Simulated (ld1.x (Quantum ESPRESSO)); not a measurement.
# Plane-wave convergence, TM potential for Rn (Z = 86)

ld1.x (Quantum ESPRESSO) 7.5 input, shortened:

```
&input
   title='Rn', zed=86., rel=2, dft='PBESOL', iswitch=3,
   config='[Xe] 4f14 5d10 6s2 6p6', rel_dist='average'
 /
 &inputp
   pseudotype=2, tm=.true., lloc=0,
   nlcc=.true., rcore=1.55
 /
2
6P  2  1   6.00   0.00  1.90  1.90  0.0
6S  1  0   2.00   0.00  1.65  1.65  0.0
 &test
   configts(1)='6s2 6p6'
 /
```

Open shells are filled in proportion to 2j + 1 (rel_dist='average').

The pseudo-atom Hamiltonian at the reference potential is diagonalised in spherical Bessel functions j_l(qr) that vanish at 20 bohr, with q² up to the cutoff. All-electron valence levels (Ry): 6p1/2 -0.7633, 6p3/2 -0.5001, 6s -1.6001.

Q: How do the lowest levels (Ry) of each channel move with the cutoff, and are there ghosts?

A:

```tsv
cutoff (Ry)	p1/2 #1	p3/2 #1	s #1	s #2	d #1	d #2	f #1	Σ f·Δε (mRy)
8	-0.7062	-0.4802	-1.4796	-0.0404	0.0158	0.0839	0.1152	435.2
12	-0.7347	-0.4934	-1.5678	-0.0474	0.0144	0.0836	0.1152	148.8
15	-0.7536	-0.4955	-1.5757	-0.0483	0.0135	0.0834	0.1152	87.2
21	-0.7613	-0.4961	-1.5794	-0.0486	0.0080	0.0822	0.1152	61.7
25	-0.7616	-0.4980	-1.5848	-0.0489	0.0062	0.0819	0.1152	43.0
35	-0.7626	-0.4997	-1.5977	-0.0497	0.0046	0.0816	0.1152	8.2
45	-0.7632	-0.4998	-1.5987	-0.0498	0.0046	0.0816	0.1152	4.5
50	-0.7632	-0.4999	-1.5989	-0.0498	0.0044	0.0815	0.1152	3.5
60	-0.7633	-0.5001	-1.5996	-0.0499	0.0042	0.0815	0.1152	1.4
70	-0.7633	-0.5001	-1.6000	-0.0499	0.0042	0.0815	0.1152	0.5
90	-0.7633	-0.5001	-1.6000	-0.0499	0.0042	0.0815	0.1152	0.3
400	-0.7633	-0.5002	-1.6001	-0.0499	0.0042	0.0815	0.1152	0.0
```

Result: no extra level below or beside the all-electron valence levels (p1/2, p3/2, s, d, f tested); 10 mRy is reached at 35 Ry and 1 mRy at 70 Ry.

Cost: the run behind this needed 1.7 s (wall time) on one thread (processor not recorded).
